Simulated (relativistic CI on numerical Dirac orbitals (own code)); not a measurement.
Radial Dirac CI calculation of Rn37+: levels, rates and radial parameters.

Command:

```sh
python run_levels.py task.json out
```

Input:

```
atom Rn  Z=86  charge=37  electrons=49
nucleus A=222  rms_radius_fm=5.6915
hamiltonian dirac-coulomb  breit=on  qed=on  c_scale=1
orbitals kli  potential=per-configuration
slater_scale 1
correlation none
mixing on
configurations
  [Kr] 4d10 4f3
  [Kr] 4d9 4f4
  [Kr] 4d8 4f5
  [Kr] 4d10 4f2 5s
  [Ar] 3d10 4s2 4p5 4d10 4f4
  [Kr] 4d10 4f2 5p
  [Kr] 4d10 4f 5s2
  [Kr] 4d10 4f 5s 5p
  [Ar] 3d10 4s 4p6 4d10 4f4
  [Kr] 4d10 4f2 5d
end
```

Hardware: one thread of Neoverse-V2, on a shared host. Rates were computed among at most 200 levels.

Problem. How large is the problem, and how long does it take?

Solution. 10091 determinants at the lowest M give 10091 levels; 77 SCF iterations in all; about 76 s of CPU and 0.77 GiB at the peak.
